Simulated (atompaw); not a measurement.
**americium: one change to a PAW (atompaw) potential, before and after**

- Element: americium
- Generator: atompaw 4.2.0.5
- Type: PAW
- Functional: LDA (PW92)
- Relativity: scalar-relativistic
- Frozen core: [Xe] 4f14 5d10
- Valence charge: 17
- Reference configuration: 5f7 6s2 6p6 6d0 7s0.5 7p0 (charge +1.5)
- Partial waves: 6s (bound); 7s (bound); 6p (bound); 7p (bound, empty); 6d (bound, empty); 6d channel at 0.45 Ry; 5f (bound); 5f channel at 0.95 Ry
- Local potential: troulliermartins scheme with l = 4 at -0.5 Ry, radius 2.70 bohr
- Core correction: smooth core density matched at 1.65 bohr
- Augmentation charge: sinc compensation charge, radius 3.00 bohr; PAW radius 3.00 bohr; waves and projectors: bloechl

All-electron outer shells of the reference configuration (LDA (PW92), scalar-relativistic, ld1.x):

```json
{"shell": "5p", "level (eV)": "-242.59", "outermost node (bohr)": "0.39", "outermost maximum (bohr)": "0.67"}
{"shell": "5d", "level (eV)": "-121.06", "outermost node (bohr)": "0.41", "outermost maximum (bohr)": "0.75"}
{"shell": "6s", "level (eV)": "-61.06", "outermost node (bohr)": "0.73", "outermost maximum (bohr)": "1.26"}
{"shell": "6p", "level (eV)": "-32.99", "outermost node (bohr)": "0.83", "outermost maximum (bohr)": "1.52"}
{"shell": "5f", "level (eV)": "-12.57", "outermost node (bohr)": "0.41", "outermost maximum (bohr)": "0.96"}
{"shell": "7s", "level (eV)": "-12.14", "outermost node (bohr)": "1.65", "outermost maximum (bohr)": "3.15"}
{"shell": "6d", "level (eV)": "-10.13", "outermost node (bohr)": "1.00", "outermost maximum (bohr)": "2.30"}
{"shell": "7p", "level (eV)": "-7.51", "outermost node (bohr)": "2.09", "outermost maximum (bohr)": "4.19"}
```

Change: all radii scaled by about 0.81 (s 1.98, p 2.14, d 2.44, f 1.50 bohr); local potential troulliermartins scheme with l = 4 at -0.5 Ry, radius 2.18 bohr; augmentation sinc compensation charge, radius 2.44 bohr; PAW radius 2.44 bohr; waves and projectors: bloechl; core correction smooth core density matched at 1.34 bohr.

Cutoffs: the cutoffs (Ry, on a coarse ladder) from which the occupation-weighted sum of valence levels, in a spherical-Bessel basis at the reference potential, stays within 10 and 1 mRy of its value at 400 Ry; they do not see the model core or the augmentation charge, which bear on the density cutoff.

Question: What does the change do?

Answer: The potential gets harder (35 Ry and 40 Ry → 50 Ry and 60 Ry); neither file shows a bound ghost. A smaller radius makes the pseudo-wave follow the all-electron one further in, where it bends more sharply, so more plane waves are needed.

```csv
quantity,base,changed
"cutoff, loose",35 Ry,50 Ry
"cutoff, tight",40 Ry,60 Ry
loose cutoff by channel (10 mRy a level),"s 12 Ry, p 15 Ry, f 25 Ry","s 30 Ry, p 21 Ry, f 45 Ry"
bound ghosts,none,none
lowest overlap eigenvalue by channel,"s 0.42, p 0.62, d 0.70, f 1.00","s 0.28, p 0.44, d 0.01, f 1.00"
```

 The cutoffs see the waves, projectors and local potential, not the compensation charge or the core.

Cost: of two timed runs behind this, the shorter took 9.3 s of wall time and the longer 9.4 s, on one thread (processor not recorded).
